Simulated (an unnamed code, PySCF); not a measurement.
C₂H₂ClF, SMILES C=C(F)Cl.

The structure is a stationary point at TPSSh-D3(BJ)/def2-SVP.

Vertical ionisation energy (IE) and electron affinity (EA) in eV. Rows of orbital energies are one-electron estimates. Where ΔSCF, EOM or ADC give a negative EA the extra electron is unbound and the value depends on the basis.

```csv
level,IE,EA
"−ε(HOMO), −ε(LUMO), CAM-B3LYP/def2-TZVPD (PySCF)",9.06,-0.70
"−ε(HOMO), −ε(LUMO), PBE/def2-TZVPD (PySCF)",6.48,1.32
"ΔSCF, CAM-B3LYP/def2-SVPD (unnamed code), final states of multiplicity 2 and 2",10.23,-1.63
"ΔSCF, PBE/def2-SVPD (unnamed code), final states of multiplicity 2 and 2",9.96,-1.50
```

Q: What vertical singlet–triplet gap does ΔSCF give with CAM-B3LYP/def2-SVPD (unnamed code) and with PBE/def2-SVPD (unnamed code)? (Estimate from the structure and the level; the computed values follow.)

A: 4.19 and 4.27 eV (triplet above singlet where positive).
